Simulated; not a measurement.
Results of a calculation; reference values are marked as such.
Species: Po16+. Configuration: [Xe] 4f14.

Level of theory: Dirac Kohn-Sham, BLYP, spin-unpolarised, spherical densities, finite nucleus; Fermi nuclear charge, rms radius 5.5628 fm (a radial shooting solver on a logarithmic mesh with Libxc functionals).

Energy parts (hartree):
part                       energy
total                 -22159.0102
kinetic                26017.0007
electron-nucleus      -55430.6225
Hartree                 7650.5901
exchange-correlation    -395.9784

Orbitals (lengths in bohr, moments of r in powers of bohr; r(max) is where P^2 peaks):
| orbital | occ. | eigenvalue (hartree) | r(max) | <r^4> |
|---|---|---|---|---|
| 1s1/2 | 2 | -3431.523 | 0.009480 | 3.139e-07 |
| 2s1/2 | 2 | -628.8499 | 0.05548 | 0.00004447 |
| 2p1/2 | 2 | -605.2973 | 0.04040 | 0.00002603 |
| 2p3/2 | 4 | -515.0023 | 0.04835 | 0.00004322 |
| 3s1/2 | 2 | -161.6467 | 0.1561 | 0.001597 |
| 3p1/2 | 2 | -150.9232 | 0.1452 | 0.001375 |
| 3p3/2 | 4 | -130.6162 | 0.1612 | 0.001994 |
| 3d3/2 | 4 | -112.9963 | 0.1249 | 0.001296 |
| 3d5/2 | 6 | -108.7031 | 0.1292 | 0.001446 |
| 4s1/2 | 2 | -46.59210 | 0.3497 | 0.03409 |
| 4p1/2 | 2 | -41.88790 | 0.3466 | 0.03554 |
| 4p3/2 | 4 | -36.81938 | 0.3786 | 0.05026 |
| 4d3/2 | 4 | -29.14754 | 0.3686 | 0.05591 |
| 4d5/2 | 6 | -28.19608 | 0.3781 | 0.06175 |
| 4f5/2 | 6 | -18.19550 | 0.3302 | 0.07772 |
| 4f7/2 | 8 | -17.96857 | 0.3345 | 0.08153 |
| 5s1/2 | 2 | -17.36999 | 0.7369 | 0.6026 |
| 5p1/2 | 2 | -15.59547 | 0.7619 | 0.7188 |
| 5p3/2 | 4 | -14.37595 | 0.8245 | 0.9593 |
| 5d3/2 | 0 | -11.63501 | 0.8914 | 1.425 |
| 5d5/2 | 0 | -11.42668 | 0.9102 | 1.534 |
| 6s1/2 | 0 | -9.06947 | 1.403 | 6.295 |

The highest occupied level is 5p3/2 at -391.19 eV. The density falls to 0.001 e/bohr^3 at r = 1.89 bohr. The electron density at the nucleus is 3.218e+06 e/bohr^3.

Cost: the calculation behind this took 0.12 s of wall time on one thread (processor not recorded).
